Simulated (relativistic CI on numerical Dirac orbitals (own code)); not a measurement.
## Energy levels of Mt⁷⁹⁺

Method of calculation: Dirac-Coulomb-Breit CI, orbitals from a KLI potential per configuration, QED by a radiative potential, unscaled Slater integrals (own radial code, finite nucleus).

Configuration list (outside the closed core [Ar]): 3d10 4s2, 3d10 4s 4p, 3d10 4p2, 3d10 4s 4d, 3d10 4s 4f, 3d10 4d2, 3d10 4f2, 3d10 4p 4d, 3d10 4p 4f, 3d10 4d 4f, 3d10 4s 5s, 3d10 4s 5p, 3d10 4s 5d, 3d10 4s 5f, 3d10 4s 5g, 3d10 4s 6s, 3d9 4s2 4p, 3d10 4s 6p, 3d10 4s 6d, 3d10 4s 6f, 3d9 4s2 4d, 3d10 4s 7s, 3d9 4s2 4f, 3d9 4s2 5s, 3d9 4s2 5p, 3d9 4s2 5d. Double excitations out of closed p, d and f shells are left out; levels of such configurations are missing from the list, as are those of other unlisted configurations, and high levels can miss mixing partners. These lack a partner that the ground configuration has and come out too high: 3d9 4s2 4p, 3d9 4s2 4d, 3d9 4s2 4f, 3d9 4s2 5s, 3d9 4s2 5p.

```
No.  Configuration  Term  J  E (10³ cm⁻¹)    %  Landé g  Lifetime (s)
  1       3d10 4s2    1S  0           0.0  100                       
  2     3d10 4s 4p   3P°  0        1443.0  100                       
  3     3d10 4s 4p   3P°  1        1562.3   69    1.323      1.56e-11
  4       3d10 4p2    3P  0        3271.0   67               3.04e-12
  5     3d10 4s 4p   3P°  2        8134.3  100    1.485      3.10e-10
  6     3d10 4s 4p   1P°  1        8361.2   69    1.143      3.84e-14
  7       3d10 4p2    3P  1        9852.9  100    1.488      5.06e-14
  8       3d10 4p2    1D  2        9868.6   63    1.146      8.74e-14
  9     3d10 4s 4d    3D  1       10466.7  100    0.486      4.29e-14
 10     3d10 4s 4d    3D  2       10547.0   66    1.101      3.24e-14
 11     3d10 4s 4d    3D  3       11693.4  100    1.319      5.12e-13
 12     3d10 4s 4d    1D  2       11810.7   66    1.046      3.81e-13
 13     3d10 4p 4d   3F°  2       11982.9   75    0.748      5.20e-12
 14     3d10 4p 4d   3D°  1       12238.2   51    0.818      3.25e-14
 15     3d10 4p 4d   3P°  2       13351.6   48    1.276      4.80e-13
 16     3d10 4p 4d   3F°  3       13362.8   46    1.096      5.79e-13
 17     3d10 4s 4f   3F°  2       14040.6  100    0.655      6.68e-13
 18     3d10 4s 4f   3F°  3       14065.1   68    1.043      8.16e-13
 19     3d10 4s 4f   3F°  4       14425.9  100    1.237      1.61e-12
 20     3d10 4s 4f   1F°  3       14498.7   66    1.018      1.32e-12
 21     3d10 4p 4f    3G  3       15624.0   73    0.811      6.57e-13
 22     3d10 4p 4f    3F  2       15719.3   45    0.876      6.07e-13
 23     3d10 4p 4f    3D  3       16065.2   54    1.190      1.23e-12
 24     3d10 4p 4f    3G  4       16081.3   42    1.071      1.53e-12
 25       3d10 4p2    3P  2       16568.0   66    1.314      2.58e-14
 26       3d10 4p2    1S  0       16688.8   67               2.66e-14
 27     3d10 4p 4d   3D°  2       18773.5   52    1.041      2.37e-14
 28     3d10 4p 4d   3P°  0       18818.7  100               2.39e-14
 29     3d10 4p 4d   3P°  1       18836.2   56    1.076      2.39e-14
 30     3d10 4p 4d   3F°  3       18843.0   51    1.066      2.40e-14
```

Energies count from the lowest computed level; ° marks odd parity; lifetimes are radiative, by E1, M1, E2, M2, E3 decay to levels of this space only; some are left blank where a channel outside the calculation adds to the decay or the decay crosses a small, uncertain gap.

The mean weight of the leading LS term, summed over parents, in these 30 levels is 72 %, and that of the leading jj configuration (from the same eigenvectors) 99 %, so jj coupling describes them better and the LS labels are nominal.

At this charge energies of transitions that change n are usually good to better than 1 %, and those within a shell (Δn = 0) to a few per cent.

LS names give the leading component of a level, which can be under half, so a name can repeat, a term be missing and a line seem to break the LS rules.

Timing: the run behind this took 5.4 s (wall time) on one thread of Intel Xeon Platinum 8259CL (Skylake/Cascade Lake). The host was shared, so the time is rough.
